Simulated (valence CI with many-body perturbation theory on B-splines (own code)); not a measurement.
Values are calculated unless marked as measured or tabulated.
## Sensitivity of CI+MBPT for Fl¹⁰⁹⁺

Method: configuration interaction combined with many-body perturbation theory (CI+MBPT): three valence electrons over a frozen Dirac-Fock core [He], radial functions for each j: 6 s, 6 p, 5 d, 3 f, 1 g, with the one-electron correlation potential Σ1 (screened to all orders), the two-electron term Σ2, the three-electron term Σ3, Breit, model QED; selected single and double excitations, second order for the rest, scaled by the run's own slope (own B-spline code, finite nucleus).

The last digits are not significant, and no measured levels were compared; by estimate large intervals hold to a few tenths of a per cent, small ones and those within an open d or f shell to about a per cent. The start configuration was taken from a lighter ion of the sequence.

The reference run has the lowest level (2s^2 2p1/2) J=1/2 and an ionisation energy of 56170.1 eV. Its largest variational space holds 3101 state functions.

Levels are named by their leading jj configuration (3d3/2^4 stands for four electrons in 3d with j = 3/2), which in mixed levels can hold well under half, so a name can repeat and another be missing. Letters in brackets count levels of one name in rising energy.

Changed runs:
A. QED terms on → off; highest l with Σ1, explicit Σ2 and valence Breit (higher l get mean screening factors) 3 → 2
B. QED terms on → off
C. three-electron term on → off
D. scale of Σ1 1 → 0 (bad on purpose)

Excitation energies of the reference run in eV, and shifts in cm⁻¹:

| Level | Reference | A | B | C | D |
| --- | --- | --- | --- | --- | --- |
| (2s 2p1/2^2) J=1/2 | 484 | +690147 | +689899 | +594 | +9173 |
| (2s^2 2p3/2) J=3/2 | 12669 | +84412 | +84489 | +1354 | -9256 |
| (2s 2p1/2 2p3/2) J=3/2 [a] | 12952 | +759454 | +759738 | +1171 | -268 |
| (2s 2p1/2 2p3/2) J=5/2 | 12984 | +758704 | +758719 | +1409 | -245 |
| (2s 2p1/2 2p3/2) J=3/2 [b] | 13144 | +760475 | +760172 | +2081 | -258 |
| (2s 2p1/2 2p3/2) J=1/2 | 13151 | +760241 | +760022 | +2025 | -254 |
| (2p1/2^2 2p3/2) J=3/2 | 13629 | +1433502 | +1433302 | +2207 | +8651 |
| (2s 2p3/2^2) J=5/2 | 25664 | +829496 | +829678 | +1834 | -9829 |
| (2s 2p3/2^2) J=1/2 | 25877 | +831308 | +830999 | +2188 | -9841 |
| (2s 2p3/2^2) J=3/2 | 25880 | +831361 | +831052 | +2165 | -9835 |
| (2p1/2 2p3/2^2) J=3/2 | 26188 | +1525400 | +1525532 | +2160 | -525 |
| (2p1/2 2p3/2^2) J=5/2 | 26197 | +1525428 | +1525269 | +2160 | -518 |
| Ionisation energy (eV) | 56170.1 | +32.6 | +32.7 | +0.27 | -1.4 |

Run times: 5 timed runs behind this took 2.6 to 3.4 s of wall time each (median 3.2 s), on one thread of Intel Xeon 6975P-C (Granite Rapids). The hosts were shared with other jobs, which can slow a run.
